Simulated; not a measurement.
Values are calculated unless marked as measured or tabulated.
Task: All-electron atom: Cf55+ in [Kr] 4d7. Code: a radial shooting solver on a logarithmic mesh with Libxc functionals. Model: Dirac Kohn-Sham, BLYP, spin-unpolarised, spherical densities, finite nucleus; open shells fill j = l - 1/2 first; Fermi nuclear charge, rms radius 5.84 fm (estimated from 0.836 A^(1/3) + 0.57 fm).

Spin-orbit splittings of the eigenvalues, e(l+1/2) - e(l-1/2), with zeta = 2 splitting/(2l+1) and mean radii in bohr:

| shell | occ. | splitting (eV) | zeta (eV) | <r> j=l-1/2 | <r> j=l+1/2 |
|---|---|---|---|---|---|
| 2p | 6 | 5269 | 3513 | 0.04099 | 0.05206 |
| 3p | 6 | 1261 | 840.8 | 0.1238 | 0.1428 |
| 3d | 10 | 247.5 | 98.99 | 0.1226 | 0.1281 |
| 4p | 6 | ? | ? | 0.2648 | 0.2937 |
| 4d | 7 | 80.37 | 32.15 | 0.2810 | 0.2887 |

Estimate the 4p splitting.

Result: 409.1 eV (zeta = 272.7 eV).

The run behind this took 0.09 s of wall time on one thread (processor not recorded).
